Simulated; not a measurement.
Values are calculated unless marked as measured or tabulated.
Q: Coherent X-ray form factor from a spherical all-electron density. Code: a radial shooting solver on a logarithmic mesh with Libxc functionals. Model: Dirac Kohn-Sham, BLYP, spin-unpolarised, spherical densities, finite nucleus; Fermi nuclear charge, rms radius of each element as measured or else 0.836 A^(1/3) + 0.57 fm.

sin(theta)/lambda (1/angstrom),f0 (electrons)
0.05,96.430
0.1,92.687
0.15,88.136
0.2,83.362
0.25,78.592
0.3,74.003
0.4,65.810
0.5,59.065
0.6,53.513
0.8,44.854
1,38.362
1.25,32.114
1.5,27.089
2,19.679

The species is in the configuration that NIST lists as its ground one. Which atom or ion scatters so?

A: Neutral californium, [Rn] 5f10 7s2. Extrapolating in s^2 from the first two rows gives f0(0) = 97.7, near the electron count 98; among species with that count, the fall with angle is slower the higher Z, and the table is that of Z = 98; from so few rows the species is fixed only to a neighbour or two.

Cost: the calculation behind this took 3.3 s on one thread (processor not recorded).
